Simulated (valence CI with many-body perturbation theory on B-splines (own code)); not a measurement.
# Mt XXXVIII: key properties

Level of theory: relativistic CI+MBPT: four valence electrons over a frozen Dirac-Fock core [Xe] 4f14, a basis of 9 s, 9 p, 10 d, 8 f, 5 g, 3 h, 1 i functions for each j, with the one-electron correlation potential Σ1, the two-electron term Σ2, the three-electron term Σ3, Breit, model QED; selected CI, second order for the rest (own B-spline code, finite nucleus).

The last digits are not significant, and no measured levels were compared; by estimate large intervals hold to a few tenths of a per cent, small ones and those within an open d or f shell to about a per cent. The list stops below the first excitations out of the core. Only levels of the ground parity were solved; by the run's estimate the other parity begins above the list, which can be wrong where configurations are misplaced.

Levels are named by their leading jj configuration (3d3/2^4 stands for four electrons in 3d with j = 3/2), which in mixed levels can hold well under half, so a name can repeat and another be missing.

Rates and lifetimes use the calculated energies. Strong lines usually hold to 10 to 20 %, long lifetimes can be off by a factor of two.

Q: What is the ground level?

A: (5d3/2^4) J=0, composition 61 % 5d4 3P + 24 % 5d4 5D + 15 % 5d4 1S.

Q: Name the longest-lived excited levels whose lifetime is computed, and their main decay.

A: (5d3/2^3 5d5/2) J=3 at 295110 cm⁻¹ lives 42.5 ms, mostly by M1 to (5d3/2^3 5d5/2) J=4. The lifetime of (5d3/2^3 5d5/2) J=4 is too uncertain to give, and may be longer.

Q: How well does LS coupling describe the low levels?

A: Among the lowest 20 levels the leading LS term, summed over configurations, holds 49 % on average. For single configurations the figures are 49 % in LS and 99 % in jj coupling. Terms mix most in the J = 2 level at 287740 cm⁻¹, where the leading one holds 26 %.

Q: What is the ionisation energy?

A: 1312.7 eV; NIST lists 1311 ± 4 eV (theoretical).

Run time: the run behind this needed 2.1 min on one thread of Arm Neoverse V2. The host was shared with other jobs.
